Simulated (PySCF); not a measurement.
**Does the structure fit the spectrum?**

A compound C7H8FN gives the data below (simulated from a calculation) and was assigned the structure `NCc1ccc(F)cc1`.

$^{13}$C{$^{1}$H} NMR (computed): δ 171.0 (C, d, J = 315.9 Hz), 155.2 (C, d, J = 3.3 Hz), 136.4 (CH, d, J = 5.5 Hz), 127.7 (CH), 119.4 (CH, d, J = 18.0 Hz), 118.9 (CH, d, J = 19.2 Hz), 52.0 (CH2).

$^{1}$H NMR (600 MHz, computed): δ 7.44 (ddd, J = 9.2, 8.3, 5.3 Hz, 1H), 7.04 (ddd, J = 9.2, 8.9, 2.4 Hz, 1H), 7.03 (dd, J = 8.3, 1.3 Hz, 1H), 6.97 (ddd, J = 9.4, 2.4, 1.3 Hz, 1H), 3.56 (s, 2H), 0.38 (br s, 2H).

Computed data (PySCF): geometry from PBE0-D3(BJ)/def2-SVP, NMR shieldings at PBE0/pcSseg-1/GIAO, couplings computed with B3LYP/pcJ-1 (spin–dipole term only in couplings to heteroatoms). One conformer, one averaged value for each set of equivalent atoms, no relativistic terms, gas phase.

Scale: $^{1}$H and $^{13}$C vs TMS (reference shieldings calculated alike).

**Question.** Compare with the shifts computed for the proposed structure, pairing carbons in order of shift.

**Answer.** Numbering as in the mapped SMILES `[NH2:1][CH2:2][c:3]1[cH:4][cH:5][c:6]([F:7])[cH:8][cH:9]1`. Hydrogens are named by the atom that carries them.

```csv
atom,computed for proposal,given list,difference
C6,169.3,171.0,-1.7
C3,147.3,155.2,-7.9
C4,134.8,136.4,-1.6
C9,134.8,127.7,+7.1
C5,121.2,119.4,+1.8
C8,121.2,118.9,+2.3
C2,51.4,52.0,-0.6
```

The rms difference is 4.3 ppm and the largest -7.9 ppm at C3 (substituted aromatic carbon). The proposal also would give 5 carbon signals, not 7. The proposal doesn't fit.

**Question.** Which isomer fits?

**Answer.** SMILES NCc1cccc(F)c1.

- Carbon types of the structure: 2 × C, 4 × CH, 1 × CH2, leaving 2 H on heteroatoms.
- δC 171.0: aromatic carbon bearing fluorine; an ipso carbon deshielded by its heteroatom.
- δC 155.2: substituted aromatic carbon.
- δC 136.4, 127.7, 119.4, 118.9: aromatic CH.
- δH 7.44, 7.04, 7.03, 6.97: hydrogen on an aromatic CH; aromatic region.
- The protons at 7.44 and 7.04 share a coupling of 9.2 Hz (vicinal, an ortho-type coupling).
- The protons at 7.03 and 7.44 share a coupling of 8.3 Hz (vicinal, an ortho-type coupling).

Other isomers checked: NCc1ccccc1F (rms 8.5 ppm).

The shifts were computed for this structure.

OH/NH shifts are gas-phase values; hydrogen bonding in solution moves them, usually downfield. C–F couplings over four or more bonds (about 3 Hz to the para carbon of a fluoroarene) are left out. Common functionals overestimate the size of one-bond C–F couplings by tens of Hz; these are unscaled. Multiplet labels drop couplings under 1 Hz and merge nearly equal ones. Unscaled 3J(H,H) at this level run about 10 % above measured values. Shifts are as computed. Against solution values, carbons near 30 ppm lie about +2 ppm off and those near 130 ppm about +5 ppm. Of 1211 compounds with measured shifts, 218 miss one by over three times the rms of a fit or turn the order of signals round; such compounds aren't used in these exercises. Couplings to exchangeable protons are dropped.

Wall times with 17 atoms in the input: PBE0/pcSseg-1 NMR shielding (3 runs), 22 to 45 s each; B3LYP/pcJ-1 indirect spin-spin coupling, 99 s. They ran on one thread (processor not recorded). Each time covers all that its run computed.
